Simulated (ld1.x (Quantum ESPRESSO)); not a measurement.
## Pseudopotential generation for copper: ultrasoft, PW91, scalar-relativistic.

ld1.x (Quantum ESPRESSO) 7.5 input, shortened:

```
&input
   title='Cu', zed=29., rel=1, dft='PW91', iswitch=3,
   config='[Ar] 3d9 4s0 4p0'
 /
 &inputp
   pseudotype=3, tm=.true., lloc=-1, rcloc=1.60,
   nlcc=.false.
 /
6
4S  1  0   0.00   0.00  1.55  1.70  0.0
4S  1  0   0.00   1.95  1.55  1.70  0.0
4P  2  1   0.00   0.00  1.35  1.80  0.0
4P  2  1   0.00  -0.50  1.35  1.80  0.0
3D  3  2   9.00   0.00  1.15  1.50  0.0
3D  3  2   0.00   1.30  1.15  1.50  0.0
 &test
   configts(1)='3d9 4s0 4p0'
 /
```

All-electron outer shells of the reference configuration (PW91, scalar-relativistic, ld1.x):

```json
{"shell": "3p", "level (eV)": "-97.70", "outermost node (bohr)": "0.26", "outermost maximum (bohr)": "0.62"}
{"shell": "3d", "level (eV)": "-29.74", "outermost node (bohr)": "–", "outermost maximum (bohr)": "0.60"}
{"shell": "4s", "level (eV)": "-22.46", "outermost node (bohr)": "0.88", "outermost maximum (bohr)": "1.95"}
{"shell": "4p", "level (eV)": "-15.51", "outermost node (bohr)": "0.95", "outermost maximum (bohr)": "2.39"}
```

Results:

- Configuration tests: test run stopped at test 3 of 7 (negative rho), 1 before it not solved; not counted: 3d10 4s1 4p0 (solver errors, printed error -1309 eV)
- Lowest eigenvalue of the overlap operator: 0.19 (s channel)

A Bessel basis up to 400 Ry misses an occupied level by 0.32 Ry, so cutoffs and ghosts were not judged.

Generation and tests took about 1.8 s on one core of a shared server CPU.
